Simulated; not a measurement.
CH$_{4}$BClOSn, SMILES `[Cl][SnH]1[CH2]B[O]1`, relaxed with RKS PBE0-D4/def2-TZVP from a PBE-D4/def2-SVP geometry. The force threshold is 0.005 eV/Å; the program also tests the step.

Total charge 0; spin multiplicity 1. Sn takes the def2 core potential.

Start:

```xyz
9

Cl   -1.072    1.936   -2.253
Sn   -0.981    0.034   -0.839
C     0.048    0.267    1.068
B     1.215   -0.562    0.322
O     0.926   -0.856   -0.971
H    -2.218   -1.040   -1.400
H     0.267    1.332    1.293
H    -0.452   -0.189    1.947
H     2.267   -0.922    0.833
```

```json
{"step": "1", "energy (eV)": "-22175.4874", "largest force (eV/Å)": "0.753", "largest move (Å)": "0.000"}
{"step": "2", "energy (eV)": "-22175.5720", "largest force (eV/Å)": "0.235", "largest move (Å)": "0.089"}
{"step": "3", "energy (eV)": "-22175.5798", "largest force (eV/Å)": "0.053", "largest move (Å)": "0.027"}
{"step": "4", "energy (eV)": "-22175.5800", "largest force (eV/Å)": "0.031", "largest move (Å)": "0.007"}
{"step": "5", "energy (eV)": "-22175.5800", "largest force (eV/Å)": "0.029", "largest move (Å)": "0.004"}
{"step": "6", "energy (eV)": "-22175.5801", "largest force (eV/Å)": "0.007", "largest move (Å)": "0.002"}
{"step": "7", "energy (eV)": "-22175.5801", "largest force (eV/Å)": "0.017", "largest move (Å)": "0.005"}
{"step": "8", "energy (eV)": "-22175.5801", "largest force (eV/Å)": "0.008", "largest move (Å)": "0.002"}
{"step": "9", "energy (eV)": "-22175.5801", "largest force (eV/Å)": "0.002", "largest move (Å)": "0.003"}
```

End:

```xyz
9

Cl   -1.017    1.884   -2.213
Sn   -0.954    0.023   -0.825
C     0.031    0.266    1.051
B     1.203   -0.549    0.314
O     0.886   -0.839   -0.967
H    -2.194   -1.010   -1.362
H     0.247    1.310    1.283
H    -0.446   -0.199    1.915
H     2.244   -0.887    0.805
```

Hardware: 4 threads of a server CPU on a shared host. Wall time 50 s, peak host memory 0.62 GiB.
